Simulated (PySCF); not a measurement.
Compound: C5H12Si.
Geometry (PBE0-D3(BJ)/def2-SVP, Å), atoms numbered from 1 in this order:
```xyz
18
C5H12Si angstrom
C     -2.5912   -0.1570    0.1898
C     -1.0924   -0.2677    0.0263
C     -0.3990    0.5500   -1.0833
C      0.7630    0.8486   -0.1012
Si     2.2854   -0.2368   -0.3287
C     -0.1723    0.4182    1.0579
H     -3.1211   -0.5739   -0.6816
H     -2.9393   -0.7004    1.0829
H     -2.8994    0.8960    0.2969
H     -0.8061   -1.3288   -0.0692
H     -0.9677    1.4637   -1.3225
H     -0.1706    0.0349   -2.0309
H      1.0972    1.8989   -0.0719
H      1.8907   -1.6811   -0.3762
H      3.2427   -0.0503    0.8068
H      2.9887    0.0976   -1.6070
H      0.2421   -0.2056    1.8670
H     -0.6664    1.2883    1.5207
```

Computed with core-valence-separated Tamm–Dancoff BHandHLYP/aug-pcX-1 (pcseg-1 on H, def2-SVPD on Si) in PySCF, non-relativistic, gas phase, PBE0-D3(BJ)/def2-SVP geometry. BHandHLYP without relativity tends to put these K edges a few eV too low, so spacings mean more than positions.

The lowest roots of each edge with f over 0.003 (five at most, numbered afresh; weaker and dark ones are left out), with transition dipoles (au) in the frame of the coordinates:

```csv
root,edge,E (eV),μx,μy,μz
1,C,285.21,-0.0361,-0.0005,0.0037
2,C,285.41,-0.0241,-0.0386,0.0001
3,C,285.62,-0.0065,0.0089,-0.0543
4,C,285.62,0.0010,-0.0199,-0.0161
5,C,285.76,0.0148,-0.0440,-0.0043
```

What are the oscillator strengths?

f = (2/3) ΔE |μ|², with ΔE in hartree (27.2114 eV):

```json
{"root": "1", "ΔE (Eh)": "10.4814", "|μ|² (au)": "0.001317", "f": "0.009", "core hole on": "C1"}
{"root": "2", "ΔE (Eh)": "10.4887", "|μ|² (au)": "0.002071", "f": "0.014", "core hole on": "C4"}
{"root": "3", "ΔE (Eh)": "10.4965", "|μ|² (au)": "0.003070", "f": "0.021", "core hole on": "C3/C6"}
{"root": "4", "ΔE (Eh)": "10.4965", "|μ|² (au)": "0.000656", "f": "0.005", "core hole on": "C3/C6"}
{"root": "5", "ΔE (Eh)": "10.5014", "|μ|² (au)": "0.002174", "f": "0.015", "core hole on": "C2"}
```

Molecules are fixed in this frame and the field points along (0, 1, 1)/√2. What effective strengths 3 f cos²θ do the roots have (θ between field and μ)?

root 1 (C1): 0.000, root 2 (C4): 0.016, root 3 (C3/C6): 0.022, root 4 (C3/C6): 0.014, root 5 (C2): 0.025. Averaged over all orientations cos²θ is 1/3, which gives f back. For degenerate partners only the sum has meaning, as the program may mix them freely.

One conformer stands for the species.

Timing: the PySCF run behind this (18 atoms in its input) took 30 s of wall time on one thread of Arm Neoverse V1, with a peak memory of 0.97 GiB. The host was shared with other jobs, which can slow a run.
